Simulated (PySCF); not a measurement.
PySCF input:

```python
from pyscf import gto, scf, dft

mol = gto.M(
    atom='''
    Si   -1.07247936    0.08671498    0.21192337
    P     1.12328073   -0.06802843   -0.33237524
    H    -1.81711390   -0.89255904   -0.61340246
    H    -1.53175281    1.45323290   -0.12913028
    H    -1.35648375   -0.17410058    1.64265359
    H     1.31288995   -1.29737137    0.35134168
    H     1.55796051    0.71721488    0.76723878
    ''',
    basis='def2-tzvpd',
    charge=0,
    spin=0,
    verbose=4,
)

mf = dft.RKS(mol, xc='m062x').density_fit(auxbasis='def2-universal-jkfit')
mf.grids.level = 4
mf.conv_tol = 1e-9
mf.max_cycle = 100
mf.max_memory = 1500
mf.kernel()
if not mf.converged:
    mf = mf.newton()
    mf.kernel(mf.make_rdm1())
mf.analyze()
```

Which total energy does the run end on?

-633.80688 Eh (M06-2X/def2-TZVPD).
